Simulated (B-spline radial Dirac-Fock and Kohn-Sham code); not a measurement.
## Compton profile of Bk⁸⁸⁺

System: Bk⁸⁸⁺ in the configuration [He] 2s2 2p5.

Method: the impulse approximation on configuration-average Dirac-Fock orbitals. Computed with a radial B-spline solver. pz is in atomic units of momentum; subshell profiles are per electron, for a selection of subshells; open shells are spread over both j values by their weights.

| pz | J total | J 1s1/2 | J 2s1/2 | J 2p3/2 |
| --- | --- | --- | --- | --- |
| 0 | 0.1271 | 0.00680 | 0.0240 | 0.0139 |
| 1.8 | 0.1267 | 0.00680 | 0.0238 | 0.0139 |
| 2.6 | 0.1263 | 0.00679 | 0.0236 | 0.0139 |
| 3.8 | 0.1253 | 0.00678 | 0.0232 | 0.0139 |
| 5.5 | 0.1235 | 0.00675 | 0.0223 | 0.0139 |
| 7.8 | 0.1200 | 0.00671 | 0.0207 | 0.0138 |
| 11 | 0.1133 | 0.00661 | 0.0180 | 0.0136 |
| 16 | 0.09978 | 0.00641 | 0.0131 | 0.0128 |
| 23 | 0.07801 | 0.00603 | 0.00719 | 0.0106 |
| 34 | 0.04796 | 0.00528 | 0.00215 | 0.00648 |
| 48 | 0.02527 | 0.00422 | 0.000672 | 0.00277 |
| 69 | 0.01135 | 0.00281 | 0.000581 | 0.000698 |
| 100 | 0.004605 | 0.00146 | 0.000382 | 0.000110 |

J(0) = 0.1271. The 2s1/2 subshell gives the largest part, 38 %.

Mean momentum ⟨p⟩ by subshell (a.u.): 1s1/2 124, 2s1/2 44.9, 2p1/2 57.7, 2p3/2 45.1.
